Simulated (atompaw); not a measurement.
## astatine (At): variants of one PAW (atompaw) potential

Base potential:

astatine, PAW, made with atompaw 4.2.0.5 (PBE, non-relativistic). Core [Xe] 4f14, reference 5d10 6s2 6p5. Waves: 6s (bound): rc 2.15 bohr; 6s channel at 3.5 Ry: rc 2.15 bohr; 6p (bound): rc 2.15 bohr; 6p channel at 4.65 Ry: rc 2.15 bohr; 5d (bound): rc 1.15 bohr; 5d channel at -1.45 Ry: rc 1.15 bohr. Local part: bessel scheme, radius 1.75 bohr. Core correction: smooth core density matched at 2.00 bohr. Augmentation charge: besselshape compensation charge, radius 1.70 bohr; PAW radius 2.15 bohr; waves and projectors: custom polynom gramschmidtortho.

All-electron outer shells of the reference configuration (PBE, non-relativistic, ld1.x):

```csv
shell,level (eV),outermost node (bohr),outermost maximum (bohr)
5s,-148.47,0.48,0.82
5p,-109.59,0.48,0.86
5d,-44.65,0.49,0.96
6s,-15.01,1.04,1.93
6p,-6.80,1.12,2.24
```

Cutoffs, loose and tight: the cutoffs (Ry, on a coarse ladder) from which the occupation-weighted sum of valence levels, in a spherical-Bessel basis at the reference potential, stays within 10 and 1 mRy of its value at 400 Ry. They see the waves, projectors and local potential, not the compensation charge or the core. A dash means not determined.

A true bound ghost makes a file unfit for plane-wave use even where its test errors are small: the radial tests pick states by their node count and pass the ghost by.

| change | outcome | cutoff, loose | cutoff, tight | bound ghosts |
| --- | --- | --- | --- | --- |
| base | generated | 90 Ry | 120 Ry | s |
| reference 5d10 6s2 6p2 | generated, no UPF (negative core plus compensation charge) | 90 Ry | 120 Ry | s |
| wave 6s channel at 3.5 Ry: rc 2.15 bohr becomes 6s channel at 3.5 Ry: rc 1.16 bohr | failed: atompaw: The overlap operator has at least one negative eigenvalue! | – | – | – |
| augmentation besselshape compensation charge, radius 1.12 bohr; PAW radius 2.15 bohr; waves and projectors: custom polynom gramschmidtortho | generated, no UPF (negative core plus compensation charge) | 90 Ry | 120 Ry | s |
| wave 6s channel at 3.5 Ry: rc 2.15 bohr becomes 6s channel at -0.01 Ry: rc 2.15 bohr | generated | 90 Ry | 120 Ry | s |
| functional LDA (PW92) | generated | 90 Ry | 120 Ry | s |
| core correction smooth core density matched at 2.12 bohr | generated, no UPF (negative core plus compensation charge) | 90 Ry | 120 Ry | s |
| local potential bessel scheme, radius 1.76 bohr | generated | 90 Ry | 120 Ry | s |
| wave 6p (bound): rc 2.15 bohr becomes 6p (bound): rc 1.08 bohr | failed: atompaw: The overlap operator has at least one negative eigenvalue! | – | – | – |
| augmentation sinc compensation charge, radius 1.70 bohr; PAW radius 2.15 bohr; waves and projectors: custom polynom gramschmidtortho | generated | 90 Ry | 120 Ry | s |

Q: What comes out with this change to the base: scalar-relativistic?

A: outcome: generated, no UPF (negative core plus compensation charge); cutoff, loose: 90 Ry; cutoff, tight: 120 Ry; bound ghosts: none.

Q: What comes out with this change to the base: all radii scaled by about 0.83 (s 1.78, p 1.78, d 0.94 bohr); local potential bessel scheme, radius 1.44 bohr; augmentation besselshape compensation charge, radius 1.40 bohr; PAW radius 1.78 bohr; waves and projectors: custom polynom gramschmidtortho; core correction smooth core density matched at 1.64 bohr?

A: outcome: generated; cutoff, loose: 140 Ry; cutoff, tight: 230 Ry; bound ghosts: s, p.

Q: What comes out with this change to the base: core [Xe] 4f14 5d10, valence charge 7; reference 6s1.5 6p5.5; waves now 6s (bound): rc 2.35 bohr; 6s channel at -0.65 Ry: rc 2.35 bohr; 6p (bound): rc 2.35 bohr; 6p channel at 1.9 Ry: rc 2.20 bohr; local potential bessel scheme, radius 1.55 bohr; core correction smooth core density matched at 1.75 bohr; augmentation besselshape compensation charge, radius 1.90 bohr; PAW radius 2.35 bohr; waves and projectors: custom polynom gramschmidtortho?

A: outcome: generated; cutoff, loose: 12 Ry; cutoff, tight: 18 Ry; bound ghosts: s, d.

Run times: 13 timed runs behind this (2 unconverged or failed) lasted 0.36 to 6.3 s of wall time each (median 0.7 s), on one thread (processor not recorded).
